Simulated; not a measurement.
Reactions of C$_{2}$H$_{8}$BN, SMILES `BCCN`.

Gas-phase electronic energies from the program, PBE0-D4/def2-TZVP geometries. CCSD(T)/CBS is the MP2 limit (def2-TZVPP, def2-QZVPP) plus CCSD(T) − MP2 in def2-TZVPP, frozen cores. This one scheme is used for every species. DFT in def2-TZVPP. B3LYP here is the variant with VWN-RPA as its local correlation; programs differ in this. Elements past krypton have def2 core potentials. For Br, Ge, I outer-core shells are correlated without core-valence functions, which leaves a few kJ/mol of doubt a bond. Scalar relativity is left out up to krypton. Each species was taken in one conformer, which may not be the lowest. Close contacts that the SMILES don't draw, and that count in the energies: I···B 2.50 Å in `BCI`.

| reaction | B3LYP-D4 (kJ/mol) | CCSD/CBS(def2) (kJ/mol) | PBE-D4 (kJ/mol) |
| --- | --- | --- | --- |
| `BCCN` + HBr → `BBr` + `CCN` | -88 | -90 | -88 |
| `BCCN` + `N[SiH3]` → `NCN[SiH3]` + `BC` | 7 | 13 | 8 |
| `BCCN` + HI → `BCI` + CH₃NH₂ | -20 | -21 | -29 |
| `BCCN` + `CBS` → `CBSCN` + `BC` | -16 | -7 | -20 |
| `BCCN` + `C=C=N` → `BN=C=C` + `CCN` | -138 | -123 | -138 |
| `BCCN` + `FC1N[SiH2]1` → `BN1[SiH2]C1F` + `CCN` | -140 | -134 | -134 |
| `BCCN` + `OCO` → `BOCO` + `CCN` | -146 | -140 | -139 |
| `BCCN` + `O[SiH2][GeH2][F]` → `BO[SiH2][GeH2][F]` + `CCN` | -142 | -137 | -131 |
| `BCCN` + CH₃OH → `BCOC` + CH₃NH₂ | 34 | 44 | 37 |
| `BCCN` + HI → `BCCI` + NH₃ | -36 | -40 | -36 |

(1) Give the CCSD(T)/CBS values in the same order. (Best estimate.)

Largest T1 diagnostic: 0.017, for `BN=C=C`.

Answers

(1) The calculation gave: -91, 13, -27, -10, -125, -135, -141, -137, 44, -43 kJ/mol.

Wall times of runs on species here (2 to 13 atoms): PBE-D4/def2-TZVPP single point (24 runs), 0.4 to 3.3 s each; B3LYP-D4/def2-TZVPP single point (24 runs), 0.4 to 7 s each; MP2/def2-QZVPP single point (15 runs), 4.9 to 35 s each; PBE0-D4/def2-TZVP vibrational analysis (17 runs), 3.5 s to 2.6 min each. They ran on 2 to 4 threads of various AMD EPYC, Arm Neoverse and Intel Xeon processors (where recorded). Some hosts were shared, and the program was a development build.
